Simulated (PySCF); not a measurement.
HBe, charge +1, singlet, at a GFN2-xTB geometry (such geometries of metal compounds can be far from the true shape).

The PySCF input:
```python
from pyscf import gto, scf, mcscf
import numpy

mol = gto.Mole()
mol.atom = '''
    Be   -0.000000   -0.000000   -0.279547
    H     0.000000    0.000000    1.118188
'''
mol.basis = 'cc-pvdz'
mol.charge = 1
mol.spin = 0
mol.verbose = 3
mol.build()

mf = scf.RHF(mol)
mf.kernel()
mc = mcscf.CASSCF(mf, 2, 2)
mc.fix_spin_(ss=0.0)
mc = mc.newton()
mc.kernel()
occ = numpy.linalg.eigvalsh(mc.fcisolver.make_rdm1(mc.ci, mc.ncas, mc.nelecas))[::-1]
ss = mc.fcisolver.spin_square(mc.ci, mc.ncas, mc.nelecas)[0]
print('natural occupations', occ.round(4), ' <S^2>', round(ss, 4))
```

Question: Estimate the number of basis functions that CASSCF(2,2)/cc-pVDZ (PySCF) returns for this input.

Answer: 19

Question: Give the SCF-reference Mulliken (on the basis functions themselves) charges in atom order at the level CASSCF(2,2)/cc-pVDZ.

Answer: Be1 0.90, H2 0.10

Question: Estimate the natural occupations of the active orbitals that CASSCF(2,2)/cc-pVDZ returns for this input.

Answer: 1.96, 0.04

Question: Give the total energy at the level CASSCF(2,2)/cc-pVDZ.

Answer: -29.732413 Ry

Question: What nuclear repulsion energy does CASSCF(2,2)/cc-pVDZ give?

Answer: 1.5144 Eh
